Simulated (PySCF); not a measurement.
A series of related molecules.

All values: B3LYP/def2-SVPD (PySCF) at GFN2-xTB geometries, gas phase, one conformer each. Core orbitals are frozen in the response; Δα² is half the sum of the squared differences of the principal polarisabilities.

(1) Rank by polarisability anisotropy Δα, highest first.
A. `C#CC(F)(F)F` (3,3,3-trifluoroprop-1-yne)
B. 2-ethynylpyridine, `C#Cc1ccccn1`
C. `C/N=C/C#C`
D. `C#Cc1cccs1`
E. `C#CC(F)(F)C(F)(F)F`
F. `[CH:1]#[C:2][CH2:3][CH:4]=[CH2:5]` with C2–C3–C4–C5 -121°

(2) Rank by HOMO–LUMO gap, lowest first.
A. `C#CCCl`
B. `FC(C(F)(F)F)(F)C#C`
C. `C#CCCC`
D. `C#CC(F)(F)F`
E. `C#CC1CCCC1`
F. `C#CC1=CC=CC=N1`

Results:

(1) B (11.06 Å³), D (10.28 Å³), C (7.85 Å³), F (4.82 Å³), E (3.26 Å³), A (2.91 Å³).

(2) F (5.43 eV), A (7.18 eV), E (7.62 eV), C (7.85 eV), B (8.21 eV), D (8.48 eV).

All values together:

```
            SMILES  formula  μ (D)  HOMO (eV)  LUMO (eV)  α (Å³)  Δα (Å³)  electrons  α per electron (Å³)
    C#CC(Cl)(Cl)Cl   C3HCl3   1.79      -8.54      -1.47   11.57     2.42         70                0.165
           C#CCC=C     C5H6   0.57      -7.41      -0.17    8.77     4.82         36                0.244
         C#C/C=N/C    C4H5N   1.36      -7.33      -1.54    8.85     7.85         36                0.246
             C#CCF    C3H3F   1.77      -8.05      -0.30    5.35     3.19         30                0.178
       C#Cc1ccccn1    C7H5N   2.37      -7.03      -1.59   13.07    11.06         54                0.242
            C#CCCl   C3H3Cl   1.75      -8.03      -0.84    7.38     4.14         38                0.194
       C#CC(F)(F)F    C3HF3   2.55      -9.21      -0.74    5.50     2.91         46                0.120
            C#CCCC     C5H8   0.87      -7.45       0.40    8.91     4.62         38                0.234
        C#CC1CCCC1    C7H10   1.00      -7.31       0.32   11.62     4.37         52                0.223
      C#CCC(F)(F)F   C4H3F3   2.17      -8.20       0.09    7.22     3.44         54                0.134
        C#Cc1cccs1    C6H4S   0.95      -6.42      -1.42   13.25    10.28         56                0.237
C#CC(F)(F)C(F)(F)F    C4HF5   2.58      -9.26      -1.05    7.50     3.26         70                0.107
```

Conformers: `[CH:1]#[C:2][CH2:3][CH:4]=[CH2:5]` with C2–C3–C4–C5 -121°; `[CH:1]#[C:2][CH2:3][CH2:4][CH3:5]` with C2–C3–C4–C5 180°; `[CH:1]#[C:2][CH:3]1[CH2:4][CH2:5][CH2:6][CH2:7]1` with C2–C3–C4–C5 117°, C3–C4–C5–C6 29°, C4–C5–C6–C7 -42°, C5–C6–C7–C3 39°.

Problem. How closely does the mean polarisability follow the number of electrons in this set?

Solution. The correlation coefficient is 0.44; α per electron runs from 0.107 to 0.246 Å³.

Run times: 12 timed runs behind this (TDDFT B3LYP/def2-SVPD; inputs of 7 to 17 atoms) took 4 to 38 s of wall time each (median 13 s), on one thread (processor not recorded).
